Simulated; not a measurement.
Which is lower?

Two relaxed structures of C₂H₅BO, closed shell (PBE0-D4/def2-TZVP; forces vanish, vibrations not checked).

A:

```xyz
9
angstrom
C -0.4170 1.0223 -0.9089
B 0.0268 -0.1920 -0.0673
C 0.4581 -0.9667 1.1607
O 0.2754 -1.4920 -0.2306
H -0.5933 0.7671 -1.9551
H -1.3310 1.4561 -0.4923
H 0.3414 1.8095 -0.8611
H -0.2529 -1.3925 1.8637
H 1.4925 -1.0118 1.4909
```

B:

```tsv
atom	x (Å)	y (Å)	z (Å)
C1	-0.6500	0.8221	-0.8474
B2	0.3643	-1.3185	0.1337
C3	0.1899	0.1998	0.2714
O4	0.4935	-2.5100	0.0139
H5	-0.7419	1.8996	-0.7017
H6	-1.6557	0.3993	-0.8709
H7	1.1867	0.6520	0.3013
H8	-0.2619	0.3997	1.2485
H9	-0.1965	0.6528	-1.8254
```

Basis: def2-TZVPP; cores frozen in the correlated methods. B3LYP uses VWN-RPA correlation.

(1) Which structure is lower at CCSD(T), and by how much? (Judge from chemistry; the value comes from the calculation.)

No T1 diagnostic of these runs exceeds 0.015.

Answers

(1) By the calculation: B, by 38.07 kcal/mol (electronic energy, against the other). By their contacts, A is C₂H₅BO ([CH3][B]1[CH2][O]1) and B is C₂H₅BO ([CH3][CH2][B][O]).

All methods give the same order:

```
   method  E(B) − E(A) (kcal/mol)
   PBE-D4                  -34.52
r2SCAN-D4                  -34.91
  PBE0-D4                  -34.73
 B3LYP-D4                  -37.86
  wB97M-V                  -36.37
       HF                  -39.76
      MP2                  -39.63
     CCSD                  -38.17
  CCSD(T)                  -38.07
```

Labels in which every atom is bracketed show which atoms are joined, not bond orders.

For scale, one of the runs: CCSD(T)/def2-TZVPP, 194 basis functions, launched by `dft run in.yaml --threads 2 --pin off --events-out ev --progress --plain --max-ram 4352MiB`. The run took 43 s on 2 CPU threads of an Arm Neoverse V2 (shared host), with 2.3 GiB of host memory at its peak.
